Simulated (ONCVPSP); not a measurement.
americium: variants of one ONCV potential

Base potential:

| Property | Result |
| --- | --- |
| Element | americium (Am) |
| Generator | ONCVPSP 4.0.1 |
| Type | optimised norm-conserving Vanderbilt (ONCV) |
| Functional | revPBE |
| Relativity | scalar-relativistic |
| Frozen core | [Xe] 4f14 5d10 |
| Valence charge | 17 |
| Reference configuration | 5f7 6s2 6p6 7s2 |
| Partial waves | 6s+7s: rc 2.00 bohr, ncon 4, nbas 8, qcut 6.1 1/bohr, 2 projectors; 6p: rc 2.30 bohr, ncon 3, nbas 6, qcut 6.8 1/bohr, 1 projector; d scattering state at 0.26 Ha: rc 2.40 bohr, ncon 5, nbas 10, qcut 4.1 1/bohr, 3 projectors, debl 1.6 Ha; 5f: rc 1.30 bohr, ncon 3, nbas 7, qcut 10.8 1/bohr, local |
| Local potential | the f channel |
| Core correction | Teter function, fcfact 2, rcfact 1.1 |

In the d channel the program set the typed energies aside and used 0.050, 1.650, 3.250 Ha.

All-electron outer shells of the reference configuration (revPBE, scalar-relativistic, ld1.x):

| shell | level (eV) | outermost node (bohr) | outermost maximum (bohr) |
| --- | --- | --- | --- |
| 6s | -50.79 | 0.73 | 1.26 |
| 6p | -22.84 | 0.83 | 1.52 |
| 7s | -3.81 | 1.66 | 3.43 |
| 5f | -2.50 | 0.41 | 0.96 |

Cutoffs, loose and tight: the cutoffs (Ha) at which the residual kinetic energy of the hardest occupied pseudo-wave falls to 1 and 0.1 mHa per electron. They do not see the model core or the augmentation charge, which bear on the density cutoff. Test errors are all-electron minus pseudo excitation energies from the reference, over the configurations 5f7 6s2 6p6 7s1; 5f7 6s2 6p6 7s0; 5f6 6s2 6p6 7s0; 5f6 6s2 6p6 6d1 7s2. A dash means not determined; rows that change the core or the reference have their own tests. The largest error is taken over the tests solved by every variant that gives reliable tests at all: 5f6 6s2 6p6 6d1 7s2; 5f7 6s2 6p6 7s0; 5f7 6s2 6p6 7s1.

A true bound ghost makes a file unfit for plane-wave use even where its test errors are small: the radial tests pick states by their node count and pass the ghost by.

```tsv
change	outcome	cutoff, loose	cutoff, tight	bound ghosts	GHOST(+) flags above zero	largest test error (meV)
base	generated, projector energies reset by the program	51 Ha	58 Ha	s, p	d	-12
f: qcut 7.1	generated, projector energies reset by the program	–	–	none	p, d	+41
f: qcut 8	generated, projector energies reset by the program	–	–	p	s, d	+111
f: qcut 10.2	generated, projector energies reset by the program	48 Ha	90 Ha	s, p	d	-12
f: qcut 11.7	generated, projector energies reset by the program	55 Ha	62 Ha	s, p	d	-12
f: qcut 12.5	generated, projector energies reset by the program	59 Ha	67 Ha	s, p	d	-12
f: qcut 14.4	generated, projector energies reset by the program	66 Ha	76 Ha	s, p	d	-12
f: qcut 15.8	generated, projector energies reset by the program	65 Ha	75 Ha	s, p	d	-12
```

Reading the sweep of the qcut of the f channel (base included, trends over the rows without a ghost): Bound ghosts are found at 8, 10.2, 10.8, 11.7, 12.5, 14.4, 15.8 1/bohr.

Cost: 8 timed runs behind this needed 4.7 to 4.8 s of wall time each (median 4.7 s), on one thread (processor not recorded).
